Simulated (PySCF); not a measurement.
In(Cl)2(Me)(OH2) (CH₅Cl₂InO), SMILES O.[In]([CH3])([Cl])[Cl] (of its parts, which are bonded in the computed structure), neutral, multiplicity 1. Atoms are numbered in the order given.

```xyz
10

In     0.0697    -0.3722     0.0000
Cl     0.4973     0.9675    -1.9586
Cl     0.4973     0.9675     1.9586
C     -0.0925    -2.5176     0.0000
H     -0.6384    -2.8299    -0.9090
H     -0.6384    -2.8299     0.9090
H      0.9247    -2.9511     0.0000
O     -1.9901     0.7938     0.0000
H     -1.7486     1.3533    -0.7762
H     -1.7486     1.3533     0.7762
```
Charge 0, spin multiplicity 1.

The structure is a stationary point at PBE-D3(BJ)/def2-SVP. The structure was generated by enumeration; whether it is a known compound was not checked. The def2 effective core potentials stand for the cores of In; spin–orbit coupling is left out.

Computed with PBE-D3(BJ)/def2-SVP (PySCF).

Frequencies are harmonic and unscaled.

List the normal modes with their intensities. (The exact figures need the calculation; the answer reports its results.)


| mode | ν (cm⁻¹) | IR (km/mol) | moving atoms (share of kinetic energy) |
|---|---|---|---|
| 1 | 24 | 0.0 | H 99 % |
| 2 | 75 | 0.7 | O 44 %, Cl 17 %, H 17 %, In 15 %, C 8 % |
| 3 | 87 | 2.0 | Cl 30 %, O 27 %, C 24 %, H 15 % |
| 4 | 96 | 1.6 | C 40 %, Cl 24 %, H 20 %, O 11 % |
| 5 | 101 | 6.1 | Cl 52 %, In 25 %, C 12 % |
| 6 | 125 | 37.4 | Cl 39 %, O 25 %, In 23 %, H 9 % |
| 7 | 272 | 14.7 | O 69 %, Cl 15 %, In 11 % |
| 8 | 329 | 20.2 | Cl 70 %, O 14 %, In 11 % |
| 9 | 335 | 33.4 | Cl 73 %, In 23 % |
| 10 | 365 | 76.5 | H 94 % |
| 11 | 500 | 22.6 | C 69 %, H 17 %, In 13 % |
| 12 | 640 | 355.3 | H 89 %, O 10 % |
| 13 | 661 | 1.2 | H 93 % |
| 14 | 715 | 69.8 | H 85 %, C 14 % |
| 15 | 728 | 55.2 | H 85 %, C 14 % |
| 16 | 1131 | 2.3 | H 83 %, C 17 % |
| 17 | 1378 | 3.0 | H 95 % |
| 18 | 1381 | 1.7 | H 95 % |
| 19 | 1579 | 41.4 | H 93 % |
| 20 | 3001 | 1.1 | H 98 % |
| 21 | 3124 | 0.1 | H 90 %, C 10 % |
| 22 | 3128 | 0.0 | H 90 %, C 10 % |
| 23 | 3520 | 42.6 | H 96 % |
| 24 | 3600 | 134.0 | H 93 % |
